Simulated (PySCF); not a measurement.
Computed with delta-SCF UKS SCAN, pcX-2 on the ionised atom, pcseg-1 elsewhere, spin-free X2C in PySCF 2.14.0. Geometries: PBE0-D3(BJ)/def2-SVP; isolated species, one conformer each. Values against the vacuum level. 2p3/2 and 2p1/2 are the ΔSCF energy of one spin-free 2p hole plus the eigenvalues of a spin–orbit and ligand-field matrix of the shell.

Problem. Rank by computed C 1s binding energy, lowest first.
A. C6 in `[CH3:1][S:2][CH2:3][P:4]=[C:5]=[C:6]([CH3:7])[CH3:8]`
B. C4 in `[S:1]=[P@:2]12[CH2:3][CH2:4][C@H:5]([CH2:6][CH2:7]1)[CH2:8]2`
C. C5 in `[CH3:1][Si@H:2]1[CH2:3][Si@@H:4]([CH2:5][Cl:6])[CH2:7]1`
D. C6 in `[CH2:1]=[C:2]([CH3:3])[Si@H:4]([Cl:5])[CH2:6][SiH3:7]`

Solution. D (290.11 eV), A (290.40 eV), B (290.94 eV), C (291.56 eV).

The highest is bonded to Cl, 2 H and Si, the lowest to 2 H and 2 Si; the range is 1.45 eV.

Problem. Order these sites by rising Si 1s binding energy.
A. Si4 in `[CH2:1]=[C:2]([CH3:3])[Si@H:4]([Cl:5])[CH2:6][SiH3:7]`
B. Si5 in `[H]/[N:1]=[CH:2]\[C@H:3]1[CH2:4][SiH2:5][NH:6][SiH2:7]1`
C. Si1 in `[SiH3:1][SiH2:2][O:3][GeH3:4]`

Solution. C (1846.11 eV), B (1846.76 eV), A (1847.11 eV).

From the lowest up, the atoms are bonded to: 3 H and Si (1846.11); N, C and 2 H (1846.76); Cl, 2 C and H (1847.11).

Problem. Order these sites by rising Si 2p3/2 binding energy.
A. Si2 in `[CH3:1][Si@H:2]1[CH2:3][Si@@H:4]([CH2:5][Cl:6])[CH2:7]1`
B. Si5 in `[H]/[N:1]=[CH:2]\[C@H:3]1[CH2:4][SiH2:5][NH:6][SiH2:7]1`
C. Si4 in `[CH2:1]=[C:2]([CH3:3])[Si@H:4]([Cl:5])[CH2:6][SiH3:7]`

Solution. A (106.27 eV), B (106.90 eV), C (107.22 eV).

From the lowest up, the atoms are bonded to: 3 C and H (106.27); N, C and 2 H (106.90); Cl, 2 C and H (107.22).

Run times: 6 timed runs behind this (inputs of 12 to 19 atoms) took 21 s to 5.2 min of wall time each (median 1.7 min), on one thread of various Arm Neoverse processors (where recorded). Some hosts were shared, so the times are rough.
